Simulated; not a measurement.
Nudged elastic band run: AlFH4NP

Input file:

```yaml
crystal:
  periodic: [false, false, false]
  atoms:
    - { symbol: "N", position_ang: [0.053865, 1.6302, -0.137781] }
    - { symbol: Al, position_ang: [0.489676, 0.020601, 0.440953] }
    - { symbol: F, position_ang: [1.32096, -0.074305, 1.887431] }
    - { symbol: P, position_ang: [0.083693, -1.938173, -0.748247] }
    - { symbol: H, position_ang: [0.28321, 2.495926, 0.342409] }
    - { symbol: H, position_ang: [-0.465292, 1.830119, -0.987083] }
    - { symbol: H, position_ang: [-1.167822, -1.451755, -1.245986] }
    - { symbol: H, position_ang: [-0.50609, -2.569512, 0.392504] }
basis:
  gaussian: { orbitals: def2-SVP }
hamiltonian:
  xc: b3lyp
  dispersion: d4
neb:
  order_check: false
  images: 5
  f_tol: 0.05
  max_iterations: 60
  final_atoms:
    - { symbol: "N", position_ang: [0.05145715, 1.62698207, -0.13646755] }
    - { symbol: Al, position_ang: [0.49438588, 0.018902, 0.44188177] }
    - { symbol: F, position_ang: [1.33490053, -0.07179514, 1.8826788] }
    - { symbol: P, position_ang: [0.08479224, -1.94094843, -0.74261581] }
    - { symbol: H, position_ang: [-0.47624477, 1.82238895, -0.98161461] }
    - { symbol: H, position_ang: [0.2824824, 2.49472154, 0.33900162] }
    - { symbol: H, position_ang: [-1.15787811, -1.44675881, -1.25486345] }
    - { symbol: H, position_ang: [-0.52169531, -2.56039118, 0.39619923] }
  initial_path:
    images:
      - { positions_ang: [[0.053865, 1.6302, -0.137781], [0.489676, 0.020601, 0.440953], [1.32096, -0.074305, 1.887431], [0.083693, -1.938173, -0.748247], [0.28321, 2.495926, 0.342409], [-0.465292, 1.830119, -0.987083], [-1.167822, -1.451755, -1.245986], [-0.50609, -2.569512, 0.392504]] }
      - { positions_ang: [[-0.00757553, 1.62229451, -0.02631902], [0.53439837, 0.01110844, 0.51915489], [1.52119583, -0.06063273, 1.88441327], [0.04643399, -1.95392839, -0.59762206], [0.30255226, 2.33230589, 0.01409984], [-0.69024487, 1.71130776, -0.69977603], [-0.78834668, -1.44952278, -1.37897255], [-0.82621337, -2.2698317, 0.22922165]] }
      - { positions_ang: [[-0.06901607, 1.61438902, 0.08514296], [0.57912074, 0.00161588, 0.59735678], [1.72143167, -0.04696045, 1.88139555], [0.00917498, -1.96968377, -0.44699712], [0.32189452, 2.16868578, -0.31420932], [-0.91519774, 1.59249651, -0.41246905], [-0.40887137, -1.44729057, -1.5119591], [-1.14633674, -1.9701514, 0.0659393]] }
      - { positions_ang: [[-0.1304566, 1.60648354, 0.19660494], [0.62384312, -0.00787668, 0.67555867], [1.9216675, -0.03328818, 1.87837782], [-0.02808404, -1.98543916, -0.29637218], [0.34123678, 2.00506567, -0.64251848], [-1.14015061, 1.47368527, -0.12516208], [-0.02939605, -1.44505835, -1.64494564], [-1.46646011, -1.6704711, -0.09734305]] }
      - { positions_ang: [[-0.06981868, 1.61331638, 0.08558077], [0.5806907, 0.00104955, 0.59766637], [1.72607851, -0.04612383, 1.87981148], [0.00954139, -1.97060892, -0.44512006], [0.06874293, 1.94417343, -0.75555053], [-0.66593961, 1.81403069, 0.02955915], [-0.40555674, -1.44562517, -1.51491825], [-1.15153851, -1.96711113, 0.06717105]] }
      - { positions_ang: [[-0.00918077, 1.62014923, -0.02544339], [0.53753829, 0.00997577, 0.51977407], [1.53048952, -0.05895948, 1.88124514], [0.04716681, -1.95577868, -0.59386793], [-0.20375092, 1.88328119, -0.86858257], [-0.19172861, 2.15437611, 0.18428039], [-0.78171743, -1.44619199, -1.38489085], [-0.83661691, -2.26375115, 0.23168514]] }
      - { positions_ang: [[0.05145715, 1.62698207, -0.13646755], [0.49438588, 0.018902, 0.44188177], [1.33490053, -0.07179514, 1.8826788], [0.08479224, -1.94094843, -0.74261581], [-0.47624477, 1.82238895, -0.98161461], [0.2824824, 2.49472154, 0.33900162], [-1.15787811, -1.44675881, -1.25486345], [-0.52169531, -2.56039118, 0.39619923]] }
```

Run as:

```bash
$ dft run input.yaml --threads 1 --pin off --max-ram 2048MiB --backend cpu --events-out ev --progress --plain --runs-dir out
```

Output, in part (warnings, iteration lines, the closing report on the highest movable image, with atoms numbered from 0):

```
NEB end point (image 0): max|allowed force component| = 8.342e-3 eV/Å (the criterion of neb.relax_end_points is 1.000e-2)
NEB end point (image 6): max|allowed force component| = 1.225e-2 eV/Å (the criterion of neb.relax_end_points is 1.000e-2)
NEB iter   1: max|band force component| = 7.694e1 eV/Å  barrier→ = 12.8495 eV  barrier← = 12.8495 eV  Δτ_max = 0.2000 Å  (179 SCF iters)
NEB iter   2: max|band force component| = 1.722e1 eV/Å  barrier→ = 2.4364 eV  barrier← = 2.4363 eV  Δτ_max = 0.1974 Å  (148 SCF iters)
NEB iter   3: max|band force component| = 8.806e0 eV/Å  barrier→ = 1.0950 eV  barrier← = 1.0950 eV  Δτ_max = 0.1972 Å  (140 SCF iters)
NEB iter   4: max|band force component| = 3.341e0 eV/Å  barrier→ = 0.5434 eV  barrier← = 0.5434 eV  Δτ_max = 0.1970 Å  (142 SCF iters)
NEB iter   5: max|band force component| = 2.424e0 eV/Å  barrier→ = 0.4417 eV  barrier← = 0.4416 eV  Δτ_max = 0.1949 Å  (134 SCF iters)
NEB iter   6: max|band force component| = 1.586e0 eV/Å  barrier→ = 0.3934 eV  barrier← = 0.3934 eV  Δτ_max = 0.1982 Å  (139 SCF iters)
NEB iter   7: max|band force component| = 8.808e-1 eV/Å  barrier→ = 0.3766 eV  barrier← = 0.3765 eV  Δτ_max = 0.1972 Å  (129 SCF iters)
NEB iter   8: max|band force component| = 3.212e-1 eV/Å  barrier→ = 0.3675 eV  barrier← = 0.3674 eV  CI = image 4  Δτ_max = 0.1996 Å  (139 SCF iters)
NEB iter   9: max|band force component| = 5.339e-1 eV/Å  barrier→ = 0.3658 eV  barrier← = 0.3658 eV  CI = image 4  Δτ_max = 0.1000 Å  (140 SCF iters)
NEB iter  10: max|band force component| = 8.165e-1 eV/Å  barrier→ = 0.3501 eV  barrier← = 0.3500 eV  CI = image 4  Δτ_max = 0.0502 Å  (139 SCF iters)
NEB iter  11: max|band force component| = 4.131e-1 eV/Å  barrier→ = 0.3438 eV  barrier← = 0.3437 eV  CI = image 4  Δτ_max = 0.0998 Å  (130 SCF iters)
NEB iter  12: max|band force component| = 2.323e-1 eV/Å  barrier→ = 0.3317 eV  barrier← = 0.3317 eV  CI = image 4  Δτ_max = 0.1990 Å  (130 SCF iters)
NEB iter  13: max|band force component| = 2.268e-1 eV/Å  barrier→ = 0.3194 eV  barrier← = 0.3194 eV  CI = image 4  Δτ_max = 0.1985 Å  (136 SCF iters)
NEB iter  14: max|band force component| = 2.478e-1 eV/Å  barrier→ = 0.3150 eV  barrier← = 0.3150 eV  CI = image 4  Δτ_max = 0.0998 Å  (134 SCF iters)
NEB iter  15: max|band force component| = 2.998e-1 eV/Å  barrier→ = 0.3125 eV  barrier← = 0.3124 eV  CI = image 4  Δτ_max = 0.0500 Å  (130 SCF iters)
NEB iter  16: max|band force component| = 2.145e-1 eV/Å  barrier→ = 0.3109 eV  barrier← = 0.3109 eV  CI = image 4  Δτ_max = 0.0500 Å  (137 SCF iters)
NEB iter  17: max|band force component| = 1.688e-1 eV/Å  barrier→ = 0.3101 eV  barrier← = 0.3101 eV  CI = image 4  Δτ_max = 0.0499 Å  (137 SCF iters)
NEB iter  18: max|band force component| = 1.059e-1 eV/Å  barrier→ = 0.3098 eV  barrier← = 0.3098 eV  CI = image 4  Δτ_max = 0.0501 Å  (138 SCF iters)
NEB iter  19: max|band force component| = 8.834e-2 eV/Å  barrier→ = 0.3093 eV  barrier← = 0.3093 eV  CI = image 4  Δτ_max = 0.0426 Å  (122 SCF iters)
NEB iter  20: max|band force component| = 6.398e-2 eV/Å  barrier→ = 0.3092 eV  barrier← = 0.3091 eV  CI = image 4  Δτ_max = 0.0086 Å  (122 SCF iters)
NEB iter  21: max|band force component| = 3.324e-2 eV/Å  barrier→ = 0.3090 eV  barrier← = 0.3089 eV  CI = image 4  Δτ_max = 0.0000 Å  (253 SCF iters)
Total energy: -20153.82877696 eV, -740.6395467974 hartree
Atom 0 at     0.033993     1.665119    -0.252281 Å, force    -0.001554    -0.033243     0.019469 eV/Å
Atom 1 at     0.372288     0.052672     0.429881 Å, force     0.004507     0.007518    -0.009007 eV/Å
Atom 2 at     1.001414    -0.132395     1.968952 Å, force    -0.000828     0.001558     0.000426 eV/Å
Atom 3 at     0.137629    -1.904216    -0.792637 Å, force     0.004235     0.005117     0.001271 eV/Å
Atom 4 at     0.770032     2.287798    -0.576264 Å, force     0.000143     0.011514    -0.005146 eV/Å
Atom 5 at    -0.758958     2.229337     0.042866 Å, force     0.001277     0.010845    -0.004769 eV/Å
Atom 6 at    -1.189324    -1.569224    -1.206486 Å, force    -0.003185    -0.005174    -0.001591 eV/Å
Atom 7 at    -0.274874    -2.685990     0.330168 Å, force    -0.004595     0.001865    -0.000653 eV/Å
Dipole moment:    -0.226509     0.335882    -0.144948 e Å
```

It converged. A vibrational analysis at the climbing image gives one clearly imaginary mode, 333i cm⁻¹: a first-order saddle point.

Final band (atoms are numbered from 1 in the order of the input):

```json
{"image": "0", "path coordinate (Å)": "0.00", "energy (eV)": "0.00", "dihedral H6–N1–Al2–P4 (°)": "5"}
{"image": "1", "path coordinate (Å)": "0.44", "energy (eV)": "0.04", "dihedral H6–N1–Al2–P4 (°)": "31"}
{"image": "2", "path coordinate (Å)": "0.87", "energy (eV)": "0.15", "dihedral H6–N1–Al2–P4 (°)": "59"}
{"image": "3", "path coordinate (Å)": "1.31", "energy (eV)": "0.26", "dihedral H6–N1–Al2–P4 (°)": "87"}
{"image": "4", "path coordinate (Å)": "1.74", "energy (eV)": "0.31", "dihedral H6–N1–Al2–P4 (°)": "111"}
{"image": "5", "path coordinate (Å)": "2.75", "energy (eV)": "0.10", "dihedral H6–N1–Al2–P4 (°)": "150"}
{"image": "6", "path coordinate (Å)": "3.76", "energy (eV)": "0.00", "dihedral H6–N1–Al2–P4 (°)": "-175"}
```

Run time: 8.6 min on 1 thread of Arm Neoverse N1, with other jobs on the host, peak memory 0.17 GiB.
